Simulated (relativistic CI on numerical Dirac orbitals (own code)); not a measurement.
# Judd-Ofelt analysis for Cm3+

These numbers are calculated, not measured: Dirac-Coulomb-Breit CI, orbitals from a KLI potential per configuration, model QED (radiative potential, 1s self-energy scaled to tabulated hydrogen-like ionisation energies), valence Slater integrals scaled by 0.7 (own radial code, finite nucleus).

Configuration 5f7 alone, in intermediate coupling. Take Ω₂ = 5.06, Ω₄ = 5.0, Ω₆ = 4.25 (10⁻²⁰ cm²) and refractive index n = 1.64 as given. A_ED = 64π⁴e²ν³ n(n² + 2)²/[27h(2J + 1)] Σ Ω_λ |U^λ|², in Gaussian units with ν in cm⁻¹, and A_MD is n³ times the free-ion magnetic-dipole rate; a dash marks a rate that is forbidden or under 2 % of the level's free-ion decay.

Emitting level 6D°_7/2 at 25230 cm⁻¹ (radiative decay alone: multiphonon quenching in a host is left out, and the level can lie too high or too low):

| To | ν (cm⁻¹) | U² squared | U⁴ squared | U⁶ squared | Free-ion A(M1) (s⁻¹) |
| --- | --- | --- | --- | --- | --- |
| 8S°_7/2 | 25230 | 0.0299 | 0.0072 | 0.0000 | 16.4 |
| 4D°_7/2 | 11103 | 0.1530 | 0.0255 | 0.0128 | 1.42 |
| 6P°_5/2 | 7408 | 0.0000 | 0.1122 | 0.0240 | 1.81 |
| 6I°_7/2 | 6611 | 0.0110 | 0.0095 | 0.0000 | - |
| 6I°_9/2 | 5572 | 0.0011 | 0.1113 | 0.0405 | 1.42 |
| 6P°_3/2 | 5191 | 0.1561 | 0.0801 | 0.0000 | - |
| 6I°_17/2 | 4031 | 0.0000 | 0.0000 | 0.0446 | - |
| 6I°_11/2 | 3421 | 0.0396 | 0.0385 | 0.1955 | - |
| 6I°_13/2 | 2530 | 0.0000 | 0.0004 | 0.3677 | - |
| 6I°_15/2 | 2146 | 0.0000 | 0.1843 | 0.2935 | - |
| 6D°_9/2 | 1916 | 0.0245 | 0.0348 | 0.0070 | - |

Q: Give the rates, branching ratios and the radiative lifetime.

A: The rates are:

| To | λ (nm) | A_ED (s⁻¹) | A_MD (s⁻¹) | β (%) |
| --- | --- | --- | --- | --- |
| 8S°_7/2 | 396 | 1090 | 72.2 | 60.8 |
| 4D°_7/2 | 901 | 474 | 6.28 | 25.1 |
| 6P°_5/2 | 1350 | 97.7 | 7.97 | 5.5 |
| 6I°_7/2 | 1513 | 10.8 | 0 | 0.6 |
| 6I°_9/2 | 1795 | 46 | 6.28 | 2.7 |
| 6P°_3/2 | 1927 | 60.3 | 0 | 3.2 |
| 6I°_17/2 | 2481 | 4.5 | 0 | 0.2 |
| 6I°_11/2 | 2923 | 17.8 | 0 | 0.9 |
| 6I°_13/2 | 3952 | 9.19 | 0 | 0.5 |
| 6I°_15/2 | 4661 | 7.76 | 0 | 0.4 |
| 6D°_9/2 | 5219 | 0.834 | 0 | 0.0 |

τ_rad = 5.23e-04 s. Computed level positions enter as ν³, so measured ones would change the rates. For the strongest line (396 nm) and an assumed effective width Δλ = 4.7 nm (300 cm⁻¹), the Füchtbauer-Ladenburg formula σ = λ⁴A/(8πcn²Δλ) gives a peak emission cross-section of 0.3 × 10⁻²⁰ cm².

Time and hardware: the run behind this took 0.27 s (wall time) on one thread (processor not recorded).
